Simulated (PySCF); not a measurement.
## Substituent effects on chemical shifts

Parent skeleton `[SiH3:1][O:2][SiH2:3][O:4][SiH3:5]`; one hydrogen on atom 1 is replaced by X. Hydrogens on one atom are averaged.

Non-relativistic, isolated molecule, fast rotation and ring inversion assumed for equivalent nuclei, a single conformation. PBE0/pcSseg-1 with gauge-including orbitals; GFN2-xTB structure; PySCF 2.14.0 with density-fitted response routines.

Shifts are taken against calculated references (same method and geometry level): ²⁹Si (σ = 349.16 ppm) and ¹H (σ = 31.72 ppm) against TMS; ¹⁷O (σ = 336.08 ppm) vs H2O.

Parent (X = H): Si1 -44.0, O2 40.8, Si3 -44.5, O4 40.8, Si5 -44.0, H(Si1) 5.25, H(Si3) 4.90, H(Si5) 5.25 ppm. Effects are Δδ = δ(X) − δ(H), positive for deshielding.

Known members:
```
  X    Si1     O2   Si3    O4   Si5  H(Si1)  H(Si3)  H(Si5)
 SH  +21.0  +42.0  -0.5  +0.3  +2.8   +0.40   +0.01   +0.04
CH3  +19.9  +20.9  -2.8  +0.3  +0.1   +0.11   +0.03   -0.02
```

Four more derivatives gave (Δδ, ppm):
```csv
compound,Si1,O2,Si3,O4,Si5,H(Si1),H(Si3),H(Si5)
1,+9.0,+28.2,-2.6,+2.2,-0.8,+0.22,+0.09,-0.05
2,+4.3,+32.4,-8.3,+0.6,-2.9,-0.16,+0.09,-0.02
3,+19.0,+22.6,-1.1,+1.0,-0.3,+0.14,+0.02,-0.02
4,-11.9,+22.5,-0.8,+1.1,+0.6,+0.05,+0.06,-0.01
```

Task: Their substituents are CH2SiH3, NH2, NMe2, ethynyl. Which is which?

Result: 1: X = NH2 (N[SiH2]O[SiH2]O[SiH3]); 2: X = NMe2 (CN(C)[SiH2]O[SiH2]O[SiH3]); 3: X = CH2SiH3 ([SiH3]C[SiH2]O[SiH2]O[SiH3]); 4: X = ethynyl (C#C[SiH2]O[SiH2]O[SiH3]).

Experimental scales use liquid or dissolved standards, which lie at an offset from isolated H2O (liquid H2O: subtract about 36 ppm).

Timing: 7 timed runs behind this (PBE0/pcSseg-1 NMR shielding; inputs of 13 to 21 atoms) took 13 s to 1.7 min of wall time each (median 49 s), on one thread of Arm Neoverse N1 or Arm Neoverse V2 (where recorded). Some hosts were shared with other jobs.
